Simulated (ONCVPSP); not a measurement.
## Scattering properties, ONCV potential for Ra

- Element: radium
- Generator: ONCVPSP 4.0.1
- Type: optimised norm-conserving Vanderbilt (ONCV)
- Functional: PBE
- Relativity: scalar-relativistic
- Frozen core: [Xe] 4f14 5d10
- Valence charge: 10
- Reference configuration: 6s2 6p6 7s2
- Partial waves: 6s+7s: rc 2.80 bohr, ncon 5, nbas 8, qcut 5.5 1/bohr, 3 projectors, debl 1.1 Ha; 6p: rc 3.35 bohr, ncon 4, nbas 8, qcut 4.5 1/bohr, 3 projectors, debl 0.5 Ha; d scattering state at 0.26 Ha: rc 3.50 bohr, ncon 4, nbas 8, qcut 3.2 1/bohr, 1 projector
- Local potential: polynomial inside 2.75 bohr (lpopt 4, dvloc0 0 Ha)
- Core correction: Teter function, fcfact 2.75, rcfact 1.15

In the p channel the program set the typed energies aside and used -0.609, 0.250, 0.750 Ha. In the d channel the program set the typed energies aside and used 0.050 Ha.

The phase is arctan(r·R′/R) of the radial function R(r), unwrapped; energies in Ha, scanned from -3 to 5 Ha. A pole is an energy at which the radial function vanishes at the test radius. The pseudo phase is shifted by a multiple of π to meet the all-electron one at the reference energy, and phase errors are pseudo minus all-electron; the curves can meet again beyond the range given. Levels narrower than the energy grid can be missing from the lists of poles. n/a: not evaluated, since a narrow level or a reset projector energy made the automatic matching unsafe.

| channel | radius (bohr) | reference energy (Ha) | poles, all-electron | poles, pseudo | unbroken range about the reference energy with phases within 0.05 rad | phase error 1 Ha above the reference energy (rad) |
| --- | --- | --- | --- | --- | --- | --- |
| s | 2.85 | -0.12 | -1.17, 2.14 | -1.17, 2.14 | the whole range | +0.000 |
| p | 3.41 | -0.61 | -0.51, 1.70 | -0.51, 1.70, 4.80 | below 3.0 | +0.000 |
| d | 3.55 | 0.05 | 0.35, 2.48 | 0.35, 2.17, 4.76 | n/a | n/a |

Phases in the p channel:

```tsv
E (Ha)	all-electron	pseudo
-2.98	1.425	1.425
-2.54	1.408	1.408
-2.10	1.385	1.385
-1.66	1.346	1.347
-1.22	1.264	1.264
-0.78	0.540	0.540
-0.34	-1.732	-1.732
0.10	-2.138	-2.138
0.54	-3.979	-3.979
0.98	-4.526	-4.526
1.42	-4.660	-4.660
1.86	-4.739	-4.739
2.30	-4.820	-4.821
2.74	-5.000	-5.008
3.18	-6.713	-6.851
3.62	-7.631	-7.652
4.06	-7.754	-7.768
4.50	-7.808	-7.824
4.94	-7.844	-7.868
```

The ONCVPSP run behind this needed 5.5 s on one thread (processor not recorded).
